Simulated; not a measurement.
Species: Bk3+. Configuration: [Rn] 5f7.75 7s0.25 (fractional occupations, a model configuration). All-electron calculation, scalar-relativistic Kohn-Sham, r2SCAN, spin-polarised, spherical densities, finite nucleus; open shells are filled with parallel spins first (spin-orbit coupling, left out, can overturn this in heavy ions); meta-GGA in the generalised Kohn-Sham scheme; Fermi nuclear charge, rms radius 5.82 fm (estimated from 0.836 A^(1/3) + 0.57 fm). Program: a radial shooting solver on a logarithmic mesh with Libxc functionals.

Local quantities along the radius. ELF = 1/(1 + alpha^2) is the electron localisation function; alpha = (tau - tau_W)/tau_unif compares the Pauli kinetic energy density with that of the uniform gas (summed over spins). tau is taken from the large components.

```
   r/bohr * ELF (the largest magnitude, 0.999, reaches the edge; | marks zero)
 0.001554 |                                                      *
 0.002122 |                                                      *
   0.0029 |                                                      *
 0.003961 |                                                      *
 0.005412 |                                                     *
 0.007393 |                                                   *
   0.0101 |                                          *
   0.0138 |                        *
  0.01885 |                  *
  0.02575 |                             *
  0.03518 |                                        *
  0.04806 |                                   *
  0.06566 |                   *
  0.08971 |                            *
   0.1226 |                                     *
   0.1674 |                   *
   0.2287 |                           *
   0.3125 |                                      *
   0.4303 |                  *
   0.5879 |                            *
   0.8032 |                                *
    1.097 |                       *
    1.499 |                              *
    2.048 |                        *
    2.798 |     *
    3.822 | *
    5.222 |  *
    7.133 | *
```

On this mesh the ELF has minima near r = 0.019, 0.066, 0.20, 0.50, 1.1 bohr, which separate the shells, and maxima near 0.035 (0.74), 0.12 (0.70), 0.31 (0.71), 0.68 (0.64), 1.7 (0.56).

The run behind this took 0.38 s (wall time) on one thread (processor not recorded).
